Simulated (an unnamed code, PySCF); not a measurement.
Gas-phase reaction R1 + R2 → P1, each structure at its B3LYP-D3(BJ)/def2-TZVP stationary point, reached from a drawn start (curvature not checked).
R1, H2O (SMILES O) (charge 0, multiplicity 1):
```xyz
3

O      0.00000     0.00000     0.38961
H      0.00000     0.76499    -0.19486
H      0.00000    -0.76499    -0.19486
```
R2: H2MoO4 (SMILES [O]=[Mo](=[O])([OH])[OH]), charge 0, multiplicity 1.
P1, H4MoO5 (SMILES O.[O]=[Mo](=[O])([OH])[OH]) (charge 0, multiplicity 1):
```json
[
 {"atom": "Mo", "x (Å)": "0.3854", "y (Å)": "-1.0642", "z (Å)": "0.0768"},
 {"atom": "O", "x (Å)": "1.1870", "y (Å)": "0.1433", "z (Å)": "0.9681"},
 {"atom": "O", "x (Å)": "1.5091", "y (Å)": "-2.0719", "z (Å)": "-0.6836"},
 {"atom": "O", "x (Å)": "-0.6412", "y (Å)": "-0.1930", "z (Å)": "-1.2064"},
 {"atom": "O", "x (Å)": "-0.7080", "y (Å)": "-2.0724", "z (Å)": "1.2327"},
 {"atom": "H", "x (Å)": "-0.7477", "y (Å)": "0.7772", "z (Å)": "-1.0548"},
 {"atom": "H", "x (Å)": "-0.7408", "y (Å)": "-3.0352", "z (Å)": "1.2302"},
 {"atom": "O", "x (Å)": "-0.4287", "y (Å)": "2.3454", "z (Å)": "-0.2364"},
 {"atom": "H", "x (Å)": "-0.0688", "y (Å)": "3.0939", "z (Å)": "-0.7234"},
 {"atom": "H", "x (Å)": "0.2538", "y (Å)": "2.0768", "z (Å)": "0.3970"}
]
```

P less R. No zero-point or thermal terms; no spin–orbit coupling. One arrangement of each flexible species, with no search for the lowest. No counterpoise correction.

Frozen-core correlation throughout. CBS(a, b) extrapolates the correlation energy as X⁻³ and adds the Hartree–Fock energy of set b.

Programs: unnamed code; PySCF for M06-2X and the D3/D4 terms. Each number belongs to the level named beside it. Elements past Kr take the def2 small-core potentials, without spin–orbit coupling.

```tsv
level	reaction energy (eV)
HF/def2-SVPD	-0.268
PBE/def2-TZVPPD	-0.417
BLYP-D4/def2-TZVPPD	-0.442
revPBE-D3(BJ)/def2-TZVPPD	-0.411
r2SCAN-D4/def2-TZVPPD	-0.473
M06-2X/def2-TZVPPD	-0.443
wB97X-V/def2-TZVPPD	-0.416
MP2/CBS(def2-TZVPPD, def2-QZVPPD)	-0.380
CCSD(T)/def2-TZVPPD	(withheld)
```

### Question
What belongs in the gaps?

### Answer

- CCSD(T)/def2-TZVPPD, reaction energy (eV): -0.409
